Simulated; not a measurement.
Task: These are the eigenvalues of the occupied orbitals of an atom or ion with whole-number occupations (eV). Calculated with a radial shooting solver on a logarithmic mesh with Libxc functionals: Dirac Kohn-Sham, PBE, spin-unpolarised, spherical densities, finite nucleus; Fermi nuclear charge, rms radius of each element as measured or else 0.836 A^(1/3) + 0.57 fm.

orbital  eigenvalue
1s1/2     -110218.8
2s1/2     -20866.26
2p1/2     -20145.65
2p3/2     -16711.91
3s1/2     -5628.875
3p1/2     -5297.806
3p3/2     -4509.900
3d3/2     -3975.533
3d5/2     -3813.545
4s1/2     -1803.886
4p1/2     -1654.664
4p3/2     -1449.365
4d3/2     -1208.581
4d5/2     -1170.217
4f5/2     -854.1935
4f7/2     -844.1937
5s1/2     -766.8586
5p1/2     -706.0113
5p3/2     -648.5754

Which element is it, and in what charge state? The configuration may be excited. Open shells, if any, fill j = l - 1/2 first.

Result: Z = 90, thorium, charge +23: Th23+ in [Kr] 4d10 4f14 5s2 5p5. The list shows which subshells hold electrons but not how many an open one holds; the 1s level, -4050.5 hartree, gives Z - s = 90.0 by -(Z - s)^2/2, which with screening and relativity narrows Z to a few neighbours, and the depths of the outer levels then fix element, charge and occupations together.

The run behind this took 0.13 s of wall time on one thread (processor not recorded).
